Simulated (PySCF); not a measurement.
Job file and geometry (Å, from GFN2-xTB) of an NMR shielding run on `[SiH2]([C@H](NC)[SiH3])F`, C₂H₁₀FNSi₂, GIAO PBE0/pcSseg-1 NMR shielding, non-relativistic, gas phase in PySCF 2.14.0, density-fitted response routines; density fitting, a coarse starting grid and PySCF grid level 2 are the driver's defaults:

```
$ OMP_NUM_THREADS=1 python probes_run.py task.json out

{"job": {"kind": "nmr", "xc": "PBE0", "basis": "pcSseg-1"}, "charge": 0, "multiplicity": 1}
C     -1.751088    -1.204936     0.189488
N     -0.330819    -1.032489     0.415068
C      0.294403     0.024510    -0.388926
Si     2.165027    -0.342314    -0.266222
Si    -0.233562     1.808170     0.038224
F     -1.729252     2.095356    -0.509191
H     -1.907956    -1.443691    -0.862921
H     -2.102735    -2.042476     0.791219
H     -2.351889    -0.318191     0.432886
H     -0.162870    -0.853370     1.400190
H     -0.000375    -0.175274    -1.426754
H      2.383450    -1.731161    -0.658756
H      2.913991     0.572709    -1.131207
H      2.592956    -0.140123     1.121526
H     -0.360470     1.982574     1.479957
H      0.573591     2.809651    -0.635992
```

Q: Write the output of this run.

A: 
```
coarse grid: 13768 points
cycle   1  E = -815.1860518561  dE =  2.826e-01  |g| = 5.996e-01  |ddm| = 3.453e+00
cycle   2  E = -815.1230145855  dE =  6.304e-02  |g| = 8.876e-01  |ddm| = 1.174e+00
cycle   3  E = -815.2513192755  dE = -1.283e-01  |g| = 5.859e-02  |ddm| = 7.219e-01
cycle   4  E = -815.2517995441  dE = -4.803e-04  |g| = 2.740e-02  |ddm| = 6.233e-02
cycle   5  E = -815.2519639121  dE = -1.644e-04  |g| = 6.913e-03  |ddm| = 2.819e-02
cycle   6  E = -815.2519751326  dE = -1.122e-05  |g| = 2.084e-03  |ddm| = 9.039e-03
cycle   7  E = -815.2519761030  dE = -9.704e-07  |g| = 4.104e-04  |ddm| = 1.886e-03
final grid: 122584 points
cycle   8  E = -815.2887967137  dE = -2.566e-05  |g| = 6.409e-03  |ddm| = 2.032e-02
cycle   9  E = -815.2887908037  dE =  5.910e-06  |g| = 7.962e-03  |ddm| = 1.360e-02
cycle  10  E = -815.2888069687  dE = -1.616e-05  |g| = 7.655e-04  |ddm| = 8.099e-03
cycle  11  E = -815.2888070836  dE = -1.150e-07  |g| = 2.108e-04  |ddm| = 7.648e-04
cycle  12  E = -815.2888070923  dE = -8.682e-09  |g| = 3.798e-05  |ddm| = 1.627e-04
cycle  13  E = -815.2888070926  dE = -2.374e-10  |g| = 1.669e-05  |ddm| = 4.802e-05
converged SCF energy = -815.2888070926

GIAO shielding tensors (ppm)
atom      isotropic    diamagn.    paramagn.     s11        s22        s33       span
  0 C      143.252     245.738    -102.486    119.915    126.471    183.369     63.454
  1 N      225.713     320.886     -95.173    184.564    227.353    265.222     80.659
  2 C      145.832     257.067    -111.235    124.591    135.142    177.764     53.173
  3 Si     427.428     880.120    -452.692    390.615    419.806    471.864     81.249
  4 Si     330.312     878.406    -548.094    253.199    346.164    391.572    138.373
  5 F      381.895     469.681     -87.786    351.708    368.629    425.349     73.641
  6 H       29.238      30.230      -0.992     25.690     27.002     35.023      9.332
  7 H       28.788      28.795      -0.007     24.107     26.196     36.062     11.955
  8 H       28.627      30.225      -1.597     23.742     27.963     34.178     10.437
  9 H       31.833      35.769      -3.936     23.441     32.540     39.517     16.076
 10 H       29.441      33.585      -4.144     27.262     28.312     32.749      5.486
 11 H       27.761      28.945      -1.184     24.308     25.949     33.026      8.718
 12 H       27.743      28.994      -1.251     24.063     25.663     33.502      9.440
 13 H       28.155      29.559      -1.404     24.778     26.790     32.896      8.118
 14 H       26.528      30.113      -3.585     23.164     25.780     30.639      7.475
 15 H       26.348      29.127      -2.779     22.023     25.717     31.303      9.280
```

Q: Turn these shieldings into chemical shifts. Shifts are taken against calculated references (same method and geometry level): $^{13}$C (σ = 186.93 ppm) and $^{29}$Si (σ = 349.16 ppm) and $^{1}$H (σ = 31.72 ppm) vs TMS; $^{15}$N (σ = 267.73 ppm) vs NH3; CFCl3 for $^{19}$F (σ = 170.95 ppm).

A: Averaging equivalent atoms: C 0: 43.7; C 2: 41.1; N 1: 42.0; Si 4: 18.8; Si 3: -78.3; F 5: -210.9; H 15: 5.37; H 14: 5.19; H 11/12/13: 3.83; H 6/7/8: 2.83; H 10: 2.28; H 9: -0.12 ppm. Unscaled 19F shifts against computed CFCl3 carry errors that often reach 10 to 50 ppm. Experimental scales use liquid or dissolved standards, which lie at an offset from isolated NH3 (liquid NH3: subtract about 20 ppm).

Size and cost of the density-fitted run: 166 basis functions, 33 s wall time on 1 thread of an Arm Neoverse N1, shared host; peak memory 0.7 GiB.
